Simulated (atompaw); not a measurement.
## What the settings do to the PAW (atompaw) potential of aluminium (Al)

Base potential:

| Quantity | Value |
| --- | --- |
| Element | Al |
| Generator | atompaw 4.2.0.5 |
| Type | PAW |
| Functional | PBEsol |
| Relativity | non-relativistic |
| Frozen core | [Ne] |
| Valence charge | 3 |
| Reference configuration | 3s2 3p1 |
| Partial waves | 3s (bound): rc 1.85 bohr; 3s channel at -0.1 Ry: rc 2.35 bohr; 3p (bound): rc 2.35 bohr; 3p channel at 0.15 Ry: rc 2.35 bohr |
| Local potential | troulliermartins scheme with l = 2 at 0 Ry, radius 1.75 bohr |
| Core correction | smooth core density matched at 2.10 bohr |
| Augmentation charge | besselshape compensation charge, radius 1.85 bohr; PAW radius 2.35 bohr; waves and projectors: custom rrkj gramschmidtortho |

Cutoffs, loose and tight: the cutoffs (Ry, on a coarse ladder) from which the occupation-weighted sum of valence levels, in a spherical-Bessel basis at the reference potential, stays within 10 and 1 mRy of its value at 400 Ry. They see the waves, projectors and local potential, not the compensation charge or the core. A dash means not determined.

| change | outcome | cutoff, loose | cutoff, tight | bound ghosts |
| --- | --- | --- | --- | --- |
| base | generated | 6 Ry | 12 Ry | none |
| waves 3s (bound); 3s channel at -0.1 Ry; 3p (bound); 3p channel at 0.15 Ry; augmentation besselshape compensation charge, radius 1.85 bohr; PAW radius 2.35 bohr; waves and projectors: bloechl | failed: atompaw: The overlap operator has at least one negative eigenvalue! | – | – | – |
| core correction smooth core density matched at 1.96 bohr | generated | 6 Ry | 12 Ry | none |
| all radii scaled by about 0.82 (s 1.52, p 1.92 bohr); local potential troulliermartins scheme with l = 2 at 0 Ry, radius 1.44 bohr; augmentation besselshape compensation charge, radius 1.52 bohr; PAW radius 1.92 bohr; waves and projectors: custom rrkj gramschmidtortho; core correction smooth core density matched at 1.72 bohr | failed: atompaw: The overlap operator has at least one negative eigenvalue! | – | – | – |
| scalar-relativistic | generated | 6 Ry | 12 Ry | none |
| wave 3p (bound): rc 2.35 bohr becomes 3p (bound): rc 2.04 bohr | generated | 6 Ry | 12 Ry | none |
| local potential troulliermartins scheme with l = 2 at 0 Ry, radius 1.32 bohr | failed: atompaw: The overlap operator has at least one negative eigenvalue! | – | – | – |
| augmentation gaussian compensation charge, radius 1.85 bohr; PAW radius 2.35 bohr; waves and projectors: custom rrkj gramschmidtortho | generated, no UPF (negative core plus compensation charge) | 6 Ry | 12 Ry | none |
| augmentation besselshape compensation charge, radius 1.68 bohr; PAW radius 2.35 bohr; waves and projectors: custom rrkj gramschmidtortho | generated, no UPF (negative core plus compensation charge) | 6 Ry | 12 Ry | none |
| wave 3s channel at -0.1 Ry: rc 2.35 bohr becomes 3s channel at 6.13 Ry: rc 2.35 bohr | failed: atompaw: The overlap operator has at least one negative eigenvalue! | – | – | – |

Timing: 10 timed runs behind this (4 unconverged or failed) lasted 0.16 to 1.4 s of wall time each (median 0.28 s), on one thread (processor not recorded).
